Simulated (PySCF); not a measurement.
PySCF input file for C3H9FSi2, SMILES [SiH2](C1([SiH3])CC1)F, B3LYP/def2-TZVP. Geometry: ωB97X-D3(BJ)/def2-SVP. This is a generated structure with no PubChem entry under its InChIKey; it may be hypothetical. Other conformers were not sampled.

```python
import numpy as np
from pyscf import gto, scf, dft, lo
from pyscf.data import radii
from pyscf.prop.polarizability import rks as pol

mol = gto.M(
    atom='''
    F     2.16491297    0.46684777    0.83302022
    Si    0.99268644   -0.66882188    0.87337807
    C    -0.37462850   -0.20008138   -0.27643251
    Si   -1.10278702    1.51135567   -0.09376254
    C    -1.31312150   -1.34273031   -0.64710053
    C    -0.36632259   -0.80904531   -1.66954019
    H     0.51634811   -0.74315124    2.28116113
    H     1.58248389   -1.96874307    0.44456866
    H    -2.32020374    1.60022023   -0.95685378
    H    -1.48850015    1.76521612    1.32623279
    H    -0.12809433    2.55638203   -0.51821997
    H    -2.37968500   -1.11761534   -0.75209439
    H    -1.11213552   -2.33644738   -0.22903623
    H    -0.77718269   -0.21168332   -2.49078629
    H     0.48859643   -1.43013879   -1.95833201
    ''',
    basis='def2-TZVP',
    charge=0,
    spin=0,
    max_memory=1600,
    verbose=4,
)
mf = dft.RKS(mol, xc='b3lyp').density_fit(auxbasis='def2-universal-jkfit')
mf.grids.level = 3
mf.conv_tol = 1e-10
mf.max_cycle = 100
mf.kernel()
mf.analyze()

# [left out here: the lines that compute and print the populations, bond orders and multipoles]
```

Program output:

```
PySCF version 2.14.0

[INPUT] verbose = 4
[INPUT] num. atoms = 15
[INPUT] num. electrons = 64
[INPUT] charge = 0
[INPUT] spin (= nelec alpha-beta = 2S) = 0
[INPUT] symmetry False subgroup None
[INPUT] Mole.unit = angstrom
[INPUT] Symbol           X                Y                Z      unit          X                Y                Z       unit  Magmom
[INPUT]  1 F      2.164912970000   0.466847770000   0.833020220000 AA    4.091092596819   0.882214427164   1.574180072025 Bohr   0.0
[INPUT]  2 Si     0.992686440000  -0.668821880000   0.873378070000 AA    1.875905499169  -1.263890179317   1.650445355501 Bohr   0.0
[INPUT]  3 C     -0.374628500000  -0.200081380000  -0.276432510000 AA   -0.707945263457  -0.378099010825  -0.522381735826 Bohr   0.0
[INPUT]  4 Si    -1.102787020000   1.511355670000  -0.093762540000 AA   -2.083965441525   2.856048293109  -0.177185521344 Bohr   0.0
[INPUT]  5 C     -1.313121500000  -1.342730310000  -0.647100530000 AA   -2.481440003278  -2.537392545052  -1.222842776761 Bohr   0.0
[INPUT]  6 C     -0.366322590000  -0.809045310000  -1.669540190000 AA   -0.692249368341  -1.528874058264  -3.154973713054 Bohr   0.0
[INPUT]  7 H      0.516348110000  -0.743151240000   2.281161130000 AA    0.975756512837  -1.404352312731   4.310769781703 Bohr   0.0
[INPUT]  8 H      1.582483890000  -1.968743070000   0.444568660000 AA    2.990461148636  -3.720385211935   0.840113010965 Bohr   0.0
[INPUT]  9 H     -2.320203740000   1.600220230000  -0.956853780000 AA   -4.384549621792   3.023977973689  -1.808191585455 Bohr   0.0
[INPUT] 10 H     -1.488500150000   1.765216120000   1.326232790000 AA   -2.812857619874   3.335775017467   2.506216750518 Bohr   0.0
[INPUT] 11 H     -0.128094330000   2.556382030000  -0.518219970000 AA   -0.242063201810   4.830861906460  -0.979293815580 Bohr   0.0
[INPUT] 12 H     -2.379685000000  -1.117615340000  -0.752094390000 AA   -4.496952912736  -2.111986905213  -1.421252416922 Bohr   0.0
[INPUT] 13 H     -1.112135520000  -2.336447380000  -0.229036230000 AA   -2.101631546201  -4.415245652658  -0.432815747303 Bohr   0.0
[INPUT] 14 H     -0.777182690000  -0.211683320000  -2.490786290000 AA   -1.468662432853  -0.400023499939  -4.706903922921 Bohr   0.0
[INPUT] 15 H      0.488596430000  -1.430138790000  -1.958332010000 AA    0.923313438140  -2.702570633217  -3.700711159869 Bohr   0.0

nuclear repulsion = 371.13386756837
number of shells = 106
number of NR pGTOs = 382
number of NR cGTOs = 252
basis = def2-TZVP
ecp = {}


[settings echo left out]
init E= -799.060987442905
  HOMO = -0.331336558629702  LUMO = -0.0457872277128039  gap/eV = 7.77019
cycle= 1 E= -798.667980632053  delta_E= 0.393  |g|= 0.67  |ddm|= 2.86
  HOMO = -0.240531949221537  LUMO = 0.00881002340456976  gap/eV = 6.78494
cycle= 2 E= -798.541770670595  delta_E= 0.126  |g|= 1.12  |ddm|= 1.17
  HOMO = -0.301564977281271  LUMO = -0.00301469081416554  gap/eV = 8.12397
cycle= 3 E= -798.747892708931  delta_E= -0.206  |g|= 0.079  |ddm|= 0.775
  HOMO = -0.309098216653385  LUMO = -0.00423153998643403  gap/eV = 8.29584
cycle= 4 E= -798.748476816837  delta_E= -0.000584  |g|= 0.0493  |ddm|= 0.0805
  HOMO = -0.304828053998933  LUMO = -0.00331165510191003  gap/eV = 8.20468
cycle= 5 E= -798.749003019329  delta_E= -0.000526  |g|= 0.00927  |ddm|= 0.0396
  HOMO = -0.306098996629651  LUMO = -0.0037026333927821  gap/eV = 8.22862
cycle= 6 E= -798.749022423692  delta_E= -1.94e-05  |g|= 0.00204  |ddm|= 0.00892
  HOMO = -0.305835222740712  LUMO = -0.00359522439470855  gap/eV = 8.22437
cycle= 7 E= -798.74902335378  delta_E= -9.3e-07  |g|= 0.000803  |ddm|= 0.00214
  HOMO = -0.305835627637576  LUMO = -0.00358295891592704  gap/eV = 8.22471
cycle= 8 E= -798.749023512697  delta_E= -1.59e-07  |g|= 0.000103  |ddm|= 0.000532
  HOMO = -0.305843381718457  LUMO = -0.0035877486341264  gap/eV = 8.22479
cycle= 9 E= -798.749023515077  delta_E= -2.38e-09  |g|= 2.65e-05  |ddm|= 0.000123
  HOMO = -0.305843386475985  LUMO = -0.00358855410640175  gap/eV = 8.22477
cycle= 10 E= -798.749023515245  delta_E= -1.68e-10  |g|= 6.72e-06  |ddm|= 2.97e-05
  HOMO = -0.305843059547681  LUMO = -0.00358795519612067  gap/eV = 8.22478
cycle= 11 E= -798.749023515252  delta_E= -7.28e-12  |g|= 4.44e-06  |ddm|= 9.18e-06
  HOMO = -0.305843695060229  LUMO = -0.00358842743067772  gap/eV = 8.22478
Extra cycle  E= -798.74902351525  delta_E= 1.82e-12  |g|= 6.41e-06  |ddm|= 7.48e-06
converged SCF energy = -798.74902351525
**** SCF Summaries ****
Total Energy =                        -798.749023515250428
Nuclear Repulsion Energy =             371.133867568370135
One-electron Energy =                -1840.240789134758415
Two-electron Energy =                  670.357898051138022
Two-electron Coulomb Energy =          742.461612900219734
DFT Exchange-Correlation Energy =      -72.103714849081683
HOMO-LUMO gap [eV] =                     8.224784764046134
**** MO energy ****
MO #1   energy= -66.1442862309196  occ= 2
MO #2   energy= -66.1097506440959  occ= 2
[...]
pop of  3 Si 2s           1.99963
pop of  3 Si 3s           1.06764
pop of  3 Si 4s           0.00345
pop of  3 Si 5s           0.00024
pop of  3 Si 2px          1.99984
pop of  3 Si 2py          1.99985
pop of  3 Si 2pz          1.99984
pop of  3 Si 3px          0.80374
pop of  3 Si 3py          0.71453
pop of  3 Si 3pz          0.83084
pop of  3 Si 4px          0.00783
pop of  3 Si 4py          0.00770
pop of  3 Si 4pz          0.00744
pop of  3 Si 5px          0.00085
pop of  3 Si 5py          0.00116
pop of  3 Si 5pz          0.00075
pop of  3 Si 6px          0.00008
pop of  3 Si 6py          0.00012
pop of  3 Si 6pz          0.00007
pop of  3 Si 3dxy         0.00661
pop of  3 Si 3dyz         0.00269
pop of  3 Si 3dz^2        0.00701
pop of  3 Si 3dxz         0.00650
pop of  3 Si 3dx2-y2      0.00468
pop of  3 Si 4dxy         0.00206
pop of  3 Si 4dyz         0.00113
pop of  3 Si 4dz^2        0.00182
pop of  3 Si 4dxz         0.00185
pop of  3 Si 4dx2-y2      0.00141
pop of  3 Si 4f-3         0.00023
pop of  3 Si 4f-2         0.00020
pop of  3 Si 4f-1         0.00018
pop of  3 Si 4f+0         0.00065
pop of  3 Si 4f+1         0.00044
pop of  3 Si 4f+2         0.00018
pop of  3 Si 4f+3         0.00072
pop of  4 C 1s            1.99989
pop of  4 C 2s            0.99029
pop of  4 C 3s            0.00234
pop of  4 C 4s            0.00083
pop of  4 C 5s            0.00009
pop of  4 C 2px           1.04409
pop of  4 C 2py           1.04544
pop of  4 C 2pz           1.09926
pop of  4 C 3px           0.00338
pop of  4 C 3py           0.00308
pop of  4 C 3pz           0.00250
pop of  4 C 4px           0.00035
pop of  4 C 4py           0.00044
pop of  4 C 4pz           0.00064
pop of  4 C 3dxy          0.00321
pop of  4 C 3dyz          0.00110
pop of  4 C 3dz^2         0.00119
pop of  4 C 3dxz          0.00130
pop of  4 C 3dx2-y2       0.00061
pop of  4 C 4dxy          0.00016
pop of  4 C 4dyz          0.00018
pop of  4 C 4dz^2         0.00016
pop of  4 C 4dxz          0.00015
pop of  4 C 4dx2-y2       0.00059
pop of  4 C 4f-3          0.00052
pop of  4 C 4f-2          0.00014
pop of  4 C 4f-1          0.00010
pop of  4 C 4f+0          0.00023
pop of  4 C 4f+1          0.00037
pop of  4 C 4f+2          0.00038
pop of  4 C 4f+3          0.00052
pop of  5 C 1s            1.99989
pop of  5 C 2s            0.99079
pop of  5 C 3s            0.00238
pop of  5 C 4s            0.00084
pop of  5 C 5s            0.00009
pop of  5 C 2px           1.10303
pop of  5 C 2py           1.11080
pop of  5 C 2pz           0.97408
pop of  5 C 3px           0.00273
pop of  5 C 3py           0.00236
pop of  5 C 3pz           0.00404
pop of  5 C 4px           0.00056
pop of  5 C 4py           0.00062
pop of  5 C 4pz           0.00035
pop of  5 C 3dxy          0.00177
pop of  5 C 3dyz          0.00101
pop of  5 C 3dz^2         0.00231
pop of  5 C 3dxz          0.00185
pop of  5 C 3dx2-y2       0.00041
pop of  5 C 4dxy          0.00023
pop of  5 C 4dyz          0.00038
pop of  5 C 4dz^2         0.00026
pop of  5 C 4dxz          0.00028
pop of  5 C 4dx2-y2       0.00010
pop of  5 C 4f-3          0.00038
pop of  5 C 4f-2          0.00064
pop of  5 C 4f-1          0.00041
pop of  5 C 4f+0          0.00022
pop of  5 C 4f+1          0.00043
pop of  5 C 4f+2          0.00010
pop of  5 C 4f+3          0.00009
pop of  6 H 1s            1.11522
pop of  6 H 2s            0.00343
pop of  6 H 3s            0.00096
pop of  6 H 2px           0.00056
pop of  6 H 2py           0.00012
pop of  6 H 2pz           0.00420
pop of  7 H 1s            1.11709
pop of  7 H 2s            0.00310
pop of  7 H 3s            0.00097
pop of  7 H 2px           0.00102
pop of  7 H 2py           0.00315
pop of  7 H 2pz           0.00046
pop of  8 H 1s            1.09800
pop of  8 H 2s            0.00253
pop of  8 H 3s            0.00059
pop of  8 H 2px           0.00240
pop of  8 H 2py           0.00006
pop of  8 H 2pz           0.00122
pop of  9 H 1s            1.09540
pop of  9 H 2s            0.00289
pop of  9 H 3s            0.00063
pop of  9 H 2px           0.00026
pop of  9 H 2py           0.00014
pop of  9 H 2pz           0.00347
pop of  10 H 1s           1.08941
pop of  10 H 2s           0.00319
pop of  10 H 3s           0.00061
pop of  10 H 2px          0.00182
pop of  10 H 2py          0.00183
pop of  10 H 2pz          0.00033
pop of  11 H 1s           0.87348
pop of  11 H 2s           0.00442
pop of  11 H 3s           0.00267
pop of  11 H 2px          0.00069
pop of  11 H 2py          0.00017
pop of  11 H 2pz          0.00017
pop of  12 H 1s           0.87810
pop of  12 H 2s           0.00435
pop of  12 H 3s           0.00257
pop of  12 H 2px          0.00015
pop of  12 H 2py          0.00067
pop of  12 H 2pz          0.00025
pop of  13 H 1s           0.87492
pop of  13 H 2s           0.00446
pop of  13 H 3s           0.00264
pop of  13 H 2px          0.00021
pop of  13 H 2py          0.00029
pop of  13 H 2pz          0.00053
pop of  14 H 1s           0.87522
pop of  14 H 2s           0.00443
pop of  14 H 3s           0.00265
pop of  14 H 2px          0.00048
pop of  14 H 2py          0.00032
pop of  14 H 2pz          0.00023
 [note: PySCF takes these on meta-Lowdin orbitals]
 ** Mulliken atomic charges  **
charge of    0F =     -0.51276
charge of    1Si =      0.97037
charge of    2C =     -0.47757
charge of    3Si =      0.51605
charge of    4C =     -0.20354
charge of    5C =     -0.20341
charge of    6H =     -0.12449
charge of    7H =     -0.12579
charge of    8H =     -0.10479
charge of    9H =     -0.10279
charge of   10H =     -0.09719
charge of   11H =      0.11840
charge of   12H =      0.11391
charge of   13H =      0.11694
charge of   14H =      0.11667
Dipole moment(X, Y, Z, Debye): -1.40866, -1.42276, -0.79001
Mulliken charges [-0.3469  0.5192 -0.0891  0.1994 -0.2279 -0.2198 -0.0698 -0.0728 -0.0594
 -0.0523 -0.0419  0.1179  0.1122  0.1163  0.1148] spin [0. 0. 0. 0. 0. 0. 0. 0. 0. 0. 0. 0. 0. 0. 0.]
lowdin charges [-0.0275  0.2421 -0.4329  0.3006 -0.2123 -0.2131 -0.0427 -0.0389 -0.035
 -0.0371 -0.0353  0.1328  0.1328  0.1337  0.1328] spin [0. 0. 0. 0. 0. 0. 0. 0. 0. 0. 0. 0. 0. 0. 0.]
meta_lowdin charges [-0.5128  0.9704 -0.4776  0.5161 -0.2035 -0.2034 -0.1245 -0.1258 -0.1048
 -0.1028 -0.0972  0.1184  0.1139  0.1169  0.1167] spin [0. 0. 0. 0. 0. 0. 0. 0. 0. 0. 0. 0. 0. 0. 0.]
IAO charges [-0.5447  1.129  -0.5934  0.6567 -0.259  -0.2586 -0.1593 -0.1593 -0.1333
 -0.1316 -0.1262  0.147   0.1422  0.1454  0.1452] spin [0. 0. 0. 0. 0. 0. 0. 0. 0. 0. 0. 0. 0. 0. 0.]
bond order F1-Si2: Mayer 1.046, Wiberg (Lowdin) 1.670
bond order Si2-C3: Mayer 0.996, Wiberg (Lowdin) 1.078
bond order Si2-Si4: Mayer 0.044, Wiberg (Lowdin) 0.169
bond order C3-Si4: Mayer 0.965, Wiberg (Lowdin) 1.084
bond order Si2-C5: Mayer 0.050, Wiberg (Lowdin) 0.173
bond order C3-C5: Mayer 0.862, Wiberg (Lowdin) 1.173
bond order Si4-C5: Mayer 0.037, Wiberg (Lowdin) 0.154
bond order Si2-C6: Mayer 0.042, Wiberg (Lowdin) 0.161
bond order C3-C6: Mayer 0.884, Wiberg (Lowdin) 1.183
bond order Si4-C6: Mayer 0.031, Wiberg (Lowdin) 0.157
bond order C5-C6: Mayer 0.980, Wiberg (Lowdin) 1.284
bond order Si2-H7: Mayer 0.936, Wiberg (Lowdin) 0.926
bond order Si2-H8: Mayer 0.920, Wiberg (Lowdin) 0.915
bond order Si4-H9: Mayer 0.936, Wiberg (Lowdin) 0.932
bond order Si4-H10: Mayer 0.949, Wiberg (Lowdin) 0.944
bond order Si4-H11: Mayer 0.953, Wiberg (Lowdin) 0.948
bond order C5-H12: Mayer 0.950, Wiberg (Lowdin) 0.866
bond order C5-H13: Mayer 0.954, Wiberg (Lowdin) 0.863
bond order C6-H14: Mayer 0.955, Wiberg (Lowdin) 0.864
bond order C6-H15: Mayer 0.952, Wiberg (Lowdin) 0.865
dipole / D [-1.4087 -1.4228 -0.79  ] traceless quadrupole (Buckingham) / D A [[-3.456  -1.6874 -1.0875]
 [-1.6874  1.5049 -0.8523]
 [-1.0875 -0.8523  1.9511]]
ESP charges [-0.2702  0.4764 -0.0346  0.1729 -0.3707 -0.2685 -0.0901 -0.0802 -0.0487
 -0.053  -0.0458  0.1705  0.155   0.1488  0.1383]
Isotropic polarizability 83.9198429181
Polarizability anisotropy 5.47636425129
 [note: in bohr^3; PySCF takes this from the diagonal elements only, so it depends on the orientation. The off-diagonal elements here (xy -4.16, xz 5.06, yz 2.81) make the rotation-invariant anisotropy much larger]
```

The run converged.
